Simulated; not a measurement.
Two isomers of C3H7BO: A = `CC1CB1O`, B = `BC(C)C=O`.

Gas-phase electronic energies from the program, PBE0-D4/def2-TZVP geometries. CBS: MP2 limit from def2 TZ/QZ plus the TZ coupled-cluster correction, frozen cores. Functionals use def2-TZVPP. B3LYP here is the variant with VWN-RPA as its local correlation; programs differ in this. One conformer a species, not always the lowest.

Task: Which isomer does CCSD(T)/CBS put lower? Give the gap. (Estimate.)

Result: the program gave: A, by 118.6 kJ/mol.

Task: Give E(B) − E(A) in kJ/mol with PBE0-D4, CCSD(T)/def2-SVP, CCSD(T)/def2-TZVPP, r2SCAN-D4, B3LYP, BLYP-D4, MP2/def2-TZVPP. (Best estimate.)

Result: Computed: PBE0-D4 120.8, CCSD(T)/def2-SVP 109.7, CCSD(T)/def2-TZVPP 113.8, r2SCAN-D4 116.0, B3LYP 118.2, BLYP-D4 105.3, MP2/def2-TZVPP 119.2. None reverses the order clearly.

Task: Does the order hold for the free energy at 298.15 K (harmonic terms from PBE0-D4)? (An estimate is asked.)

Result: Computed: Yes: G(B) − G(A) = +109.8 kJ/mol, for one conformer each.

Largest T1 diagnostic: 0.014.

At CCSD(T), def2-SVP lies −8.9 kJ/mol from the extrapolated value and def2-TZVPP −4.7 kJ/mol. From PBE to PBE0 (25 % exact exchange), in def2-TZVPP and without D4, E(B) − E(A) moves by +9.0 kJ/mol.

Wall-clock times of runs on species here (12 atoms): BLYP-D4/def2-TZVPP single point (2 runs), 1.9 to 2.1 s each; PBE0-D4/def2-TZVP vibrational analysis (2 runs), 2.3 min each. They ran on 4 threads of Arm Neoverse V1 (where recorded). Some hosts were shared, so the times are rough. The program was a development build.
